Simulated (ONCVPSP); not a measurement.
Plane-wave convergence, ONCV potential for Am (Z = 95)

| Item | Value |
| --- | --- |
| Element | americium (Am) |
| Generator | ONCVPSP 4.0.1 |
| Type | optimised norm-conserving Vanderbilt (ONCV) |
| Functional | LDA (Perdew-Wang 92) |
| Relativity | scalar-relativistic |
| Frozen core | [Xe] 4f14 5d10 5f6 |
| Valence charge | 11 |
| Reference configuration | 6s2 6p6 6d1 7s2 |
| Partial waves | 6s+7s: rc 2.20 bohr, ncon 4, nbas 7, qcut 5.3 1/bohr, 2 projectors; 6p: rc 2.45 bohr, ncon 4, nbas 7, qcut 4.4 1/bohr, 2 projectors, debl 1.9 Ha; 6d: rc 4.00 bohr, ncon 4, nbas 9, qcut 3.9 1/bohr, 1 projector |
| Local potential | polynomial inside 1.55 bohr (lpopt 5, dvloc0 1 Ha) |
| Core correction | none |

Question: For each optimised wave give the share of its norm inside rc, the residual kinetic energy above qcut (Ha) and the cutoffs (Ha) for errors of 10, 1, 0.1 and 0.01 mHa per electron.

Answer:

| wave | norm inside rc | residual KE | 10 mHa | 1 mHa | 0.1 mHa | 0.01 mHa |
| --- | --- | --- | --- | --- | --- | --- |
| 6s | 0.956 | 1.6e-05 | 8.1 | 10.6 | 12.6 | 16.2 |
| 7s | 0.072 | 2.2e-05 | 6.5 | 10.2 | 12.6 | 18.1 |
| 6p | 0.894 | 5.4e-05 | 4.0 | 5.3 | 8.6 | 22.5 |
| p projector 2 | 0.128 | 3.7e-04 | 4.0 | 6.1 | 17.4 | 32.0 |
| 6d | 0.768 | 1.4e-07 | 3.4 | 4.7 | 5.6 | 6.5 |

The occupied waves need 11 Ha and 13 Ha for 1 and 0.1 mHa. Note: no bound ghost flagged; GHOST(+) flagged for s at 48.5 eV, p at 111.5 eV. 1 of 4 tests not solved or not reliable.

Cost: the ONCVPSP run behind this needed 7.6 s on one thread (processor not recorded).
